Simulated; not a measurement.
Species: I. Configuration: [Kr] 4d10 5s2 5p5.

Calculated with a radial shooting solver on a logarithmic mesh with Libxc functionals: Dirac Kohn-Sham, PBE, spin-unpolarised, spherical densities, point nucleus; open shells are shared between the two j in proportion to 2j + 1; speed of light set to 171.295 atomic units (1.25 times the physical value, a model run).

Energy parts (Ry):
| part | energy |
|---|---|
| total | -14087.74949 |
| kinetic | 14602.11659 |
| electron-nucleus | -33928.99837 |
| Hartree | 5598.00153 |
| exchange-correlation | -358.86924 |

Orbitals (lengths in bohr, moments of r in powers of bohr):
1s1/2: occ. 2; eigenvalue (Ry) -2386.029; <r^2> 0.001039; <1/r> 55.15
2s1/2: occ. 2; eigenvalue (Ry) -365.1262; <r^2> 0.01677; <1/r> 12.79
2p1/2: occ. 2; eigenvalue (Ry) -342.7772; <r^2> 0.01247; <1/r> 12.78
2p3/2: occ. 4; eigenvalue (Ry) -329.2059; <r^2> 0.01329; <1/r> 12.16
3s1/2: occ. 2; eigenvalue (Ry) -73.63389; <r^2> 0.1163; <1/r> 4.600
3p1/2: occ. 2; eigenvalue (Ry) -64.33595; <r^2> 0.1110; <1/r> 4.516
3p3/2: occ. 4; eigenvalue (Ry) -61.78950; <r^2> 0.1161; <1/r> 4.362
3d3/2: occ. 4; eigenvalue (Ry) -45.07778; <r^2> 0.09771; <1/r> 4.221
3d5/2: occ. 6; eigenvalue (Ry) -44.52152; <r^2> 0.09921; <1/r> 4.180
4s1/2: occ. 2; eigenvalue (Ry) -12.88065; <r^2> 0.6371; <1/r> 1.859
4p1/2: occ. 2; eigenvalue (Ry) -9.63384; <r^2> 0.7013; <1/r> 1.752
4p3/2: occ. 4; eigenvalue (Ry) -9.13866; <r^2> 0.7334; <1/r> 1.702
4d3/2: occ. 4; eigenvalue (Ry) -3.80589; <r^2> 0.9794; <1/r> 1.452
4d5/2: occ. 6; eigenvalue (Ry) -3.72498; <r^2> 0.9952; <1/r> 1.439
5s1/2: occ. 2; eigenvalue (Ry) -1.23875; <r^2> 4.525; <1/r> 0.6524
5p1/2: occ. 1.66667; eigenvalue (Ry) -0.55339; <r^2> 6.822; <1/r> 0.5333
5p3/2: occ. 3.33333; eigenvalue (Ry) -0.50808; <r^2> 7.274; <1/r> 0.5155

The highest occupied level is 5p3/2 at -6.913 eV. The density falls to 0.001 e/bohr^3 at r = 4.53 bohr.

Run time: the calculation behind this took 0.14 s of wall time on one thread (processor not recorded).
